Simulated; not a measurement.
Np62+, 31 electrons, occupied as [Ar] 3d10 4s2 4p1. Method: non-relativistic Kohn-Sham, TPSS, spin-polarised, spherical densities, point nucleus; open shells are filled with parallel spins first (spin-orbit coupling, left out, can overturn this in heavy ions); meta-GGA in the generalised Kohn-Sham scheme; relativity is left out, which matters for an element this heavy; computed with a radial shooting solver on a logarithmic mesh with Libxc functionals.

Normalised radial functions P(r) = r R(r), r in bohr:

r         3d down  4s down    4p up
0.001572   0.0002   0.2403   0.0115
0.001999   0.0004   0.2930   0.0182
0.002541   0.0007   0.3530   0.0287
0.003205   0.0014   0.4162   0.0442
0.004074   0.0029   0.4834   0.0686
0.005179   0.0057   0.5456   0.1052
0.006584   0.0112   0.5916   0.1589
0.008303   0.0214   0.6053   0.2327
0.01056    0.0410   0.5670   0.3370
0.01342    0.0773   0.4515   0.4728
0.01706    0.1424   0.2391   0.6356
0.02169    0.2549  -0.0730   0.8065
0.02735    0.4328  -0.4378   0.9399
0.03477    0.7165  -0.7929   0.9759
0.0442     1.1221  -0.9769   0.8185
0.05618    1.6409  -0.8187   0.3943
0.07085    2.1865  -0.2585  -0.2525
0.09007    2.6567   0.6019  -0.9776
0.1145     2.8394   1.2980  -1.3769
0.1456     2.5877   1.2402  -1.0419
0.1851     1.9350   0.1921   0.0887
0.2334     1.1553  -1.2520   1.4172
0.2967     0.4990  -2.1528   2.1571
0.3771     0.1456  -1.8834   1.8272
0.4794     0.0257  -0.9726   0.9398
0.6046     0.0026  -0.3017   0.2957
0.7686     0.0001  -0.0469   0.0474
0.9771     0.0000  -0.0033   0.0034

3d down: eigenvalue -7261.5 eV, 0 radial nodes, <r> = 0.135 bohr, 90 % of the charge inside 0.206 bohr. 4s down: eigenvalue -4090.1 eV, 3 radial nodes at r = 0.0206, 0.0765, 0.191 bohr, <r> = 0.315 bohr, 90 % of the charge inside 0.442 bohr. 4p up: eigenvalue -3980.9 eV, 2 radial nodes at r = 0.0652, 0.182 bohr, <r> = 0.309 bohr, 90 % of the charge inside 0.438 bohr.

Timing: the calculation behind this needed 0.14 s (wall time) on one thread (processor not recorded).
